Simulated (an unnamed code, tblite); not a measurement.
Cost and result up the ladder for Sn(NCO)H3 (CH₃NOSn) (7 atoms). The state is a singlet with charge 0. Geometry: r2SCAN-D4/def2-SVP.

Cartesian coordinates in Å:
```
Sn 1.1360 0.1686 -0.1825
N -0.7689 -0.1213 0.4642
C -1.9566 -0.2914 0.3601
O -3.1215 -0.4595 0.3161
H 1.4871 -1.1181 -1.2485
H 2.0696 0.1288 1.2415
H 1.1544 1.6930 -0.9509
```

The unnamed code on 2 threads of AMD EPYC 7R13 on a shared host; xTB runs through tblite. Times are rough, summed over both states, and most runs start from the orbitals of an earlier one. PBE0-D4/def2-TZVP serves as the yardstick here, not as an exact answer. The other state is a triplet.

In the def2 sets Sn takes a core potential; there is no spin–orbit coupling. The xTB rows come from tblite.

xTB has no spin-polarisation term.

```json
{"level": "GFN2-xTB", "functions": "24", "vertical triplet (eV)": "5.72", "difference from PBE0-D4/def2-TZVP (eV)": "-0.24"}
{"level": "GFN1-xTB", "functions": "27", "vertical triplet (eV)": "6.37", "difference from PBE0-D4/def2-TZVP (eV)": "0.41"}
{"level": "PBE-D4/def2-TZVP", "functions": "161", "wall time": "8.3 s", "vertical triplet (eV)": "5.55", "difference from PBE0-D4/def2-TZVP (eV)": "-0.41"}
{"level": "PBE0-D4/def2-TZVP", "functions": "161", "wall time": "14 s", "vertical triplet (eV)": "5.96", "difference from PBE0-D4/def2-TZVP (eV)": "0.00"}
{"level": "r2SCAN-D4/def2-TZVP (with forces)", "functions": "161", "wall time": "18 s", "vertical triplet (eV)": "5.75", "difference from PBE0-D4/def2-TZVP (eV)": "-0.21"}
```
